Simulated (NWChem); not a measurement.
```csv
,SMILES,formula,geometry optimised at
A,[SiH](F)(C)F,CH4F2Si,PBE0/def2-SVP
B,NB(F)Br,BNH2BrF,PBE0/def2-SVP
C,OB(F)C(F)(F)F,CHBF4O,PBE-D3(BJ)/def2-SVP
D,[SeH][ZnH],ZnH2Se,PBE-D3(BJ)/def2-SVP
```

Task: Rank by dipole moment, lowest first, as NWChem gives it at PBE0/6-31G*. Flexible species stand in one conformer each, which need not be the lowest.

Result: D (1.28 D), C (1.64 D), A (2.24 D), B (3.12 D)
